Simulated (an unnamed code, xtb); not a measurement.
## C4H11PSi: which of two isomers lies lower

Structure X is `C1CPCC[SiH2]1`, a singlet and structure Y is `C[SiH2]P1C[C@@H]1C`, a singlet. Both are isolated molecules in the gas phase, relaxed with r2SCAN-D4/def2-SVP; the shapes shown needn't be the lowest conformers.

X (Å):

```xyz
17

C    -0.3981   -0.7074    0.2796
C     0.4078   -0.1757   -0.9195
C     2.8463   -0.0124    0.5549
C     2.2106   -0.5327    1.8568
P     1.6660    1.1076   -0.3798
Si    0.6997   -1.6235    1.5209
H    -1.2066   -1.3761   -0.0668
H    -0.8958    0.1320    0.8002
H     0.9114   -1.0050   -1.4493
H    -0.2587    0.3124   -1.6526
H     2.4040    1.1499   -1.6050
H     3.7522    0.5810    0.7724
H     3.1635   -0.8541   -0.0876
H     1.8977    0.3192    2.4892
H     2.9534   -1.0975    2.4485
H    -0.0427   -1.9305    2.7828
H     1.1552   -2.9154    0.9107
```

Y (Å):

```xyz
17

C     1.1835   -1.6153    2.6381
C     2.0041    0.5639   -1.4354
C     0.8809   -0.4125   -1.3452
C    -0.3300   -0.2494   -2.2324
P     1.0189    0.7280    0.1598
Si    2.2796   -0.6365    1.4623
H     1.7851   -2.2706    3.2883
H     0.6021   -0.9381    3.2839
H     0.4724   -2.2443    2.0795
H     3.0674   -1.5646    0.5837
H     3.2511    0.1879    2.2502
H     1.8768    1.4131   -2.1181
H     3.0331    0.1904   -1.3851
H     1.1817   -1.4557   -1.1779
H    -1.1996   -0.7925   -1.8313
H    -0.6119    0.8112   -2.3285
H    -0.1221   -0.6385   -3.2449
```

Quicker runs give these differences E(Y) − E(X): GFN2-xTB +43.1 kJ/mol; HF/STO-3G +132.1 kJ/mol (at GFN2-xTB geometries); r2SCAN-D4/def2-SVP//GFN2-xTB +31.6 kJ/mol.

Q: Estimate E(Y) − E(X) at the level CCSD(T)/def2-SVP + ΔMP2/def2-TZVPP.

A: Calculated at CCSD(T)/def2-SVP + ΔMP2/def2-TZVPP: E(Y) − E(X) = +33.5 kJ/mol, so structure X lies lower.

How the difference moves with the method:

| level | geometry | E(Y) − E(X) (kJ/mol) | departure from the last row (kJ/mol) | job, with rough time for the two |
| --- | --- | --- | --- | --- |
| GFN2-xTB | GFN2-xTB | +43.1 | +9.6 | optimisation |
| HF/STO-3G | GFN2-xTB | +132.1 | +98.5 | single point, 0.4 s |
| r2SCAN-D4/def2-SVP//GFN2-xTB | GFN2-xTB | +31.6 | −2.0 | single point, 4 s |
| r2SCAN-D4/def2-SVP | r2SCAN-D4/def2-SVP | +31.3 | −2.2 | optimisation, 39 s |
| HF/def2-SVP | r2SCAN-D4/def2-SVP | +44.7 | +11.2 | part of the CCSD(T) run |
| MP2/def2-SVP | r2SCAN-D4/def2-SVP | +33.0 | −0.5 | part of the CCSD(T) run |
| CCSD(T)/def2-SVP | r2SCAN-D4/def2-SVP | +37.2 | +3.7 | single point |
| CCSD(T)/def2-SVP + ΔMP2/def2-TZVPP | r2SCAN-D4/def2-SVP | +33.5 |  | single point, 62 s |

As drawn, Y has 1 P–Si, 1 C–H in place of 1 C–Si, 1 P–H. Structure X has a 6-membered ring, Y a 3-membered ring.

The levels shown agree on the order. The largest departure from CCSD(T)/def2-SVP + ΔMP2/def2-TZVPP is that of HF/STO-3G, 98.5 kJ/mol. The last row adds to CCSD(T) the change of the MP2 difference between the two basis sets, here −3.7 kJ/mol.

With thermal terms from frequencies at re-optimised GFN2-xTB minima (ideal gas, soft modes damped towards free rotors, one conformer each, 298.15 K, 1 atm): the zero-point term adds −1.8 kJ/mol; ΔH is +36.9 and ΔG +24.0 kJ/mol.

The correlated steps freeze 14 core orbitals. Mirror images aren't counted in ΔG. Programs: unnamed code, xtb 6.7.1; the last row on 4 threads of Arm Neoverse V1 on a shared host.
